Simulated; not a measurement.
Results of a calculation; reference values are marked as such.
Species: Ac LIV. Configuration: [Kr].

Level of theory: scalar-relativistic Kohn-Sham, BLYP, spin-polarised, spherical densities, finite nucleus; Fermi nuclear charge, rms radius 5.6697 fm (a radial shooting solver on a logarithmic mesh with Libxc functionals).

Energy parts (Ry):
total: -47147.6568
kinetic: 55325.6294
electron-nucleus: -110571.3379
Hartree: 8759.0748
exchange-correlation: -661.0231

Orbitals (lengths in bohr, moments of r in powers of bohr; r(max) is where P^2 peaks):
\begin{tabular}{lrrr}
orbital & occ. & eigenvalue (Ry) & r(max) \\ \hline
1s & 2 & -8075.587 & 0.008618 \\
2s & 2 & -1662.713 & 0.05078 \\
2p & 6 & -1431.027 & 0.04300 \\
3s & 2 & -564.3275 & 0.1426 \\
3p & 6 & -498.8789 & 0.1441 \\
3d & 10 & -441.1603 & 0.1172 \\
4s & 2 & -267.1812 & 0.3023 \\
4p & 6 & -242.8853 & 0.3155 \\
4d & 0 & -219.9607 & 0.3087 \\
5s & 0 & -155.4884 & 0.5376 \\
\end{tabular}

The highest occupied level is 4p at -3304.6 eV. The density falls to 0.001 e/bohr^3 at r = 0.83 bohr. Summed over all electrons, <r^2> = 1.388 bohr^2, which gives a Langevin (diamagnetic) susceptibility term of -1.1 x 10^-6 cm^3/mol. The electron density at the nucleus is 5.317e+06 e/bohr^3 (large components only).

Cost: the calculation behind this needed 0.18 s on one thread (processor not recorded).
